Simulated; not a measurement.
Reactions of C₂H₉FSi₂ (`CC[SiH](F)[SiH3]`).

Gas-phase electronic energies from the program, PBE0-D4/def2-TZVP geometries. CCSD(T)/CBS adds triple-zeta CCSD(T) − MP2 to the extrapolated MP2 energy (def2 sets, frozen cores). This one scheme is used for every species. DFT in def2-TZVPP. For Ga outer-core shells are correlated without core-valence functions, which leaves a few kJ/mol of doubt a bond. Scalar relativity is left out up to krypton. One conformer a species, not always the lowest.

```tsv
reaction	PBE-D4 (kJ/mol)	B2PLYP (kJ/mol)
`CC[SiH](F)[SiH3]` + SiH₄ → `F[SiH]([SiH3])C[SiH3]` + CH₄	-62	-59
`CC[SiH](F)[SiH3]` + PH₃ → `F[SiH]([SiH3])P` + `CC`	-33	-26
`CC[SiH](F)[SiH3]` + `[OH][Ga]([OH])[OH]` → `[OH][Ga]([OH])[O][SiH3]` + `CC[SiH2]F`	-77	-111
`CC[SiH](F)[SiH3]` → `CC[SiH2]F` + `[SiH2]`	246	222
`CC[SiH](F)[SiH3]` + H₂ → `CC[SiH2]F` + SiH₄	-11	-35
`CC[SiH](F)[SiH3]` + CH₃OH → `CO[SiH](F)[SiH3]` + `CC`	-103	-120
`CC[SiH](F)[SiH3]` + `CC(C)S` → `CC(C)S[SiH3]` + `CC[SiH2]F`	-50	-62
`CC[SiH](F)[SiH3]` + `S[SiH2]S` → `[SiH3]S[SiH2]S` + `CC[SiH2]F`	-58	-68
`CC[SiH](F)[SiH3]` + H₂O → `CC[SiH](O)F` + SiH₄	-101	-130
`CC[SiH](F)[SiH3]` + `CO[SiH2]S` → `CO[SiH2]S[SiH3]` + `CC[SiH2]F`	-63	-73
```

Problem. Give the CCSD(T)/CBS values in the same order. (Estimate.)

Solution. Computed: -63, -25, -106, 229, -27, -114, -63, -71, -120, -76 kJ/mol.

Largest T1 diagnostic: 0.014, for `[OH][Ga]([OH])[OH]`.

Wall times of runs on species here (2 to 15 atoms): PBE-D4/def2-TZVPP single point (22 runs), 0.1 to 3.6 s each on 2 to 4 threads, plus one NVIDIA H100 GPU for 2 of the runs; PBE0-D4/def2-TZVP vibrational analysis (18 runs), 0.15 s to 4.4 min each on 2 to 4 threads, plus one NVIDIA H100 GPU for 2 of the runs. They ran on various AMD EPYC, Arm Neoverse and Intel Xeon processors (where recorded). Some hosts and some GPUs were shared, and the program was a development build.
